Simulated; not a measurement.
Reactions of CH8BNSi, SMILES `BN(C)[SiH3]`.

Program: an electronic-structure code. Geometries: PBE0-D4/def2-TZVP. ΔE: electronic, gas phase. CCSD(T)/CBS is the MP2 limit (def2-TZVPP, def2-QZVPP) plus CCSD(T) − MP2 in def2-TZVPP, frozen cores. This one scheme is used for every species. Double bonds are as drawn, so ΔE can hold a change between cis and trans. def2 core potentials past Kr. For Br, Te outer-core shells are correlated without core-valence functions, which leaves a few kJ/mol of doubt a bond. Scalar relativity is left out up to krypton. One conformer a species, not always the lowest.

Task: Order these by ΔE at CCSD(T)/CBS, lowest first. (Estimate.)
A. `BN(C)[SiH3]` + `B/C=C/O` → `B/C=C/O[SiH3]` + `BNC`
B. `BN(C)[SiH3]` + `ClC[TeH]` → `[SiH3][Te]CCl` + `BNC`
C. `BN(C)[SiH3]` + `O[SiH](Cl)Cl` → `CO[SiH](Cl)Cl` + `BN[SiH3]`
D. `BN(C)[SiH3]` + `CB(O)F` → `CB(F)O[SiH3]` + `BNC`
E. `BN(C)[SiH3]` + `OC[SiH2]Br` → `BOC[SiH2]Br` + `CN[SiH3]`

Result: D (-48.9 kJ/mol), A (-36.4 kJ/mol), B (-24.3 kJ/mol), E (+1.3 kJ/mol), C (+18.9 kJ/mol).

Largest T1 diagnostic: 0.013, for `B/C=C/O`.

Wall-clock times of runs on species here (6 to 12 atoms): PBE0-D4/def2-TZVPP single point (14 runs), 0.85 to 8.5 s each; PBE0-D4/def2-TZVP vibrational analysis (10 runs), 28 s to 3.8 min each. They ran on 2 to 4 threads of various AMD EPYC and Arm Neoverse processors (where recorded). Some hosts were shared with other jobs. The program was a development build.
